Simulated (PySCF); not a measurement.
C₃H₃NSe.
Bonds: C1–C2 (aromatic), C2–N3 (aromatic), N3–Se4 (aromatic), Se4–C5 (aromatic), C1–C5 (aromatic). Hydrogens: H6 on C1; H7 on C2; H8 on C5.

The closed-shell ground state was solved at several levels (PySCF, density fitting, gas phase). Isolated species at its GFN2-xTB geometry, gas phase. Relativistic effects, spin–orbit coupling among them, are left out although an element past zinc is present.

| level | basis functions | HOMO (eV) | LUMO (eV) | gap (eV) | dipole (D) |
| --- | --- | --- | --- | --- | --- |
| B3LYP/def2-SVPD | 145 | -7.10 | -1.39 | 5.71 | 2.26 |
| B3LYP/pcJ-1 (pcSseg-1 on Se) | 179 | -7.08 | -1.28 | 5.80 | 2.29 |

(1) Estimate the row for PBE0/pcSseg-1, a basis of 124 functions; the other rows only guide the guess.

(2) Over all these levels, which gives the widest orbital gap and which the narrowest?

(3) How far do the dipole and the HOMO energy spread over the levels?

## Answers

(1) HOMO -7.35 eV, LUMO -1.14 eV, gap 6.21 eV, dipole 2.31 D.

(2) PBE0/pcSseg-1 (global hybrid, 25 % exact exchange) has the widest, 6.21 eV, and B3LYP/def2-SVPD (global hybrid, 20 % exact exchange) the narrowest, 5.71 eV. Functional and basis both differ between the two, so the spread mixes both effects.

(3) The dipole runs from 2.26 to 2.31 D (mean 2.28 D) and the HOMO from -7.35 to -7.08 eV.

Timing: 3 timed runs behind this (inputs of 8 atoms) took 11 to 28 s of wall time each, on one thread (processor not recorded). Among them: PBE0/pcSseg-1 NMR shielding, 11 s; TDDFT B3LYP/def2-SVPD, 12 s. The times give a sense of scale, and aren't a controlled comparison.
